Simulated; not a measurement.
The lithium ion Li2+, configuration 1s1.

All-electron calculation, Dirac Kohn-Sham, LDA (Slater exchange, Perdew-Zunger correlation), spin-unpolarised, spherical densities, finite nucleus; Fermi nuclear charge, rms radius 2.444 fm. Program: a radial shooting solver on a logarithmic mesh with Libxc functionals.

Energy parts (hartree):
| part | energy |
|---|---|
| total | -4.27115 |
| kinetic | 4.23143 |
| electron-nucleus | -8.72670 |
| Hartree | 0.90364 |
| exchange-correlation | -0.67953 |

Orbitals (lengths in bohr, moments of r in powers of bohr; r(90%) holds 90 % of the orbital's charge):
| orbital | occ. | eigenvalue (hartree) | <r^2> | <r^4> | r(90%) |
|---|---|---|---|---|---|
| 1s1/2 | 1 | -3.58046 | 0.3636 | 0.3383 | 0.928 |

The highest occupied level is 1s1/2 at -97.429 eV. The electron density at the nucleus is 8.125 e/bohr^3. Summed over all electrons, <r^2> = 0.3636 bohr^2, which gives a Langevin (diamagnetic) susceptibility term of -0.288 x 10^-6 cm^3/mol. The density falls to 0.001 e/bohr^3 at r = 1.56 bohr.

Run time: the run behind this took 0.02 s of wall time on one thread (processor not recorded).
